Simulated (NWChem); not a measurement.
|  | SMILES | formula | geometry optimised at |
|---|---|---|---|
| A | FC(Br)Br | CHBr2F | PBE-D3(BJ)/def2-SVP |
| B | [Si@@H]1(C[SiH2]O1)Cl | CH5ClOSi2 | PBE0/def2-SVP |
| C | [In]([SH])([OH])[OH] | InH3SO2 | PBE0/def2-SVP |
| D | [OH2]->[CuH] | CuH3O | PBE0/def2-SVP |

Task: Rank by dipole moment, lowest first, as NWChem gives it at TPSS/def2-SVP; def2 core potentials past Kr. Flexible species stand in one conformer each, which need not be the lowest.

Result: C (0.58 D), A (1.17 D), B (2.24 D), D (5.96 D)
